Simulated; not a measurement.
A nucleus of charge 108.5 with 107 electrons, 107 electrons, occupied as [Rn] 5f14 6d5 7s2.

Calculated with a radial shooting solver on a logarithmic mesh with Libxc functionals: Dirac Kohn-Sham, PBE, spin-unpolarised, spherical densities, finite nucleus; open shells fill j = l - 1/2 first; Fermi nuclear charge, rms radius 5.97 fm (estimated from 0.836 A^(1/3) + 0.57 fm).

Energy parts (hartree):
total: -43403.0888
kinetic: 59865.0559
electron-nucleus: -118209.5368
Hartree: 15599.7835
exchange-correlation: -658.3914

Orbitals (lengths in bohr, moments of r in powers of bohr; r(max) is where P^2 peaks):
orbital  occ.  eigenvalue (hartree)    r(max)      <r>   <1/r>
1s1/2       2             -6454.501  0.005743  0.01043   171.7
2s1/2       2             -1291.437   0.03683  0.04282   45.48
2p1/2       2             -1256.433   0.02453  0.03353   45.90
2p3/2       4             -923.4407   0.03592  0.04630   27.67
3s1/2       2             -343.0240    0.1055   0.1130   16.07
3p1/2       2             -326.0490   0.09627   0.1047   16.08
3p3/2       4             -246.1416    0.1184   0.1275   11.23
3d3/2       4             -219.4881   0.08977   0.1088   11.13
3d5/2       6             -205.2858   0.09527   0.1151   10.36
4s1/2       2             -96.33421    0.2337   0.2427   6.858
4p1/2       2             -88.12037    0.2281   0.2384   6.774
4p3/2       4             -65.65724    0.2689   0.2804   5.122
4d3/2       4             -52.82524    0.2550   0.2722   4.953
4d5/2       6             -49.07483    0.2657   0.2836   4.679
4f5/2       6             -32.20014    0.2183   0.2635   4.460
4f7/2       8             -31.11213    0.2229   0.2688   4.357
5s1/2       2             -24.37839    0.4681   0.4838   3.154
5p1/2       2             -20.78291    0.4736   0.4933   3.049
5p3/2       4             -14.53574    0.5516   0.5777   2.408
5d3/2       4              -9.28980    0.5737   0.6167   2.199
5d5/2       6              -8.38990    0.5965   0.6431   2.086
6s1/2       2              -4.49342    0.9454    1.015   1.367
6p1/2       2              -3.27314     1.001    1.095   1.251
5f5/2       6              -2.32540    0.6567   0.7799   1.675
5f7/2       8              -2.15268    0.6702   0.7999   1.630
6p3/2       4              -2.09440     1.202    1.339  0.9752
6d3/2       4              -0.76134     1.491    1.813  0.7095
7s1/2       2              -0.74303     2.224    2.509  0.5089
6d5/2       1              -0.67500     1.582    1.937  0.6603

The highest occupied level is 6d5/2 at -18.368 eV. The density falls to 0.001 e/bohr^3 at r = 4.14 bohr. Summed over all electrons, <r^2> = 66.95 bohr^2, which gives a Langevin (diamagnetic) susceptibility term of -53 x 10^-6 cm^3/mol. The electron density at the nucleus is 2.575e+07 e/bohr^3.

Timing: the run behind this needed 0.28 s (wall time) on one thread (processor not recorded).
